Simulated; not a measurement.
All-electron atom: Bk I in [Rn] 5f9 7s2.

Method: scalar-relativistic Kohn-Sham, PBE, spin-polarised, spherical densities, finite nucleus; open shells are filled with parallel spins first (spin-orbit coupling, left out, can overturn this in heavy ions); Fermi nuclear charge, rms radius 5.82 fm (estimated from 0.836 A^(1/3) + 0.57 fm); hard spherical wall at 8 bohr; computed with a radial shooting solver on a logarithmic mesh with Libxc functionals.

Energy parts (eV):
total: -872076.76
kinetic: 1048756.35
electron-nucleus: -2229018.04
Hartree: 322334.60
exchange-correlation: -14149.66

Orbitals (lengths in bohr, moments of r in powers of bohr; r(max) is where P^2 peaks):
orbital,occ.,eigenvalue (eV),r(max),<r>,<r^2>
1s up,1,-132057.4,0.007360,0.01260,0.0002247
1s down,1,-132057.4,0.007360,0.01260,0.0002247
2s up,1,-25206.13,0.04444,0.05284,0.003332
2s down,1,-25206.12,0.04444,0.05284,0.003332
2p up,3,-20539.73,0.03857,0.04999,0.003069
2p down,3,-20539.71,0.03857,0.04999,0.003069
3s up,1,-6470.831,0.1262,0.1365,0.02136
3s down,1,-6470.236,0.1262,0.1365,0.02136
3p up,3,-5191.092,0.1303,0.1419,0.02340
3p down,3,-5190.462,0.1303,0.1419,0.02340
3d up,5,-4167.338,0.1068,0.1295,0.01958
3d down,5,-4166.844,0.1068,0.1295,0.01958
4s up,1,-1697.705,0.2803,0.2939,0.09741
4s down,1,-1697.326,0.2803,0.2939,0.09743
4p up,3,-1280.382,0.3021,0.3188,0.1153
4p down,3,-1280.070,0.3021,0.3188,0.1153
4d up,5,-890.8189,0.3047,0.3298,0.1250
4d down,5,-890.4713,0.3047,0.3298,0.1250
4f up,7,-489.4935,0.2619,0.3215,0.1203
4f down,7,-488.9289,0.2620,0.3214,0.1202
5s up,1,-384.7556,0.5746,0.6019,0.4048
5s down,1,-382.9131,0.5740,0.6008,0.4033
5p up,3,-252.7074,0.6413,0.6804,0.5194
5p down,3,-250.3161,0.6403,0.6789,0.5172
5d up,5,-121.9608,0.7182,0.7901,0.7087
5d down,5,-119.1055,0.7164,0.7884,0.7061
5f up,7,-4.1576,0.8974,1.230,1.904
5f down,2,-1.4297,0.8969,1.294,2.186
6s up,1,-54.7984,1.211,1.326,1.966
6s down,1,-52.1362,1.214,1.336,1.999
6p up,3,-23.9916,1.466,1.676,3.177
6p down,3,-22.0951,1.480,1.706,3.297
6d up,0,-0.4958,2.346,3.174,11.75
6d down,0,0.0124,2.524,3.345,12.96
6f up,0,6.8130,5.292,5.089,27.39
6f down,0,6.8977,5.323,5.084,27.48
7s up,1,-3.5288,3.291,3.707,15.21
7s down,1,-3.2528,3.380,3.777,15.75
7p up,0,0.4742,4.414,4.517,22.03
7p down,0,0.6232,4.479,4.557,22.41

The highest occupied level is 5f down at -1.430 eV. The electron density at the nucleus is 1.055e+07 e/bohr^3 (large components only). Summed over all electrons, <r^2> = 87.27 bohr^2, which gives a Langevin (diamagnetic) susceptibility term of -69.1 x 10^-6 cm^3/mol. The density falls to 0.001 e/bohr^3 at r = 5.10 bohr. Spin moment in Bohr magnetons: 5. The pressure on the wall is 0.514 GPa.

Cost: the calculation behind this took 0.34 s (wall time) on one thread (processor not recorded).
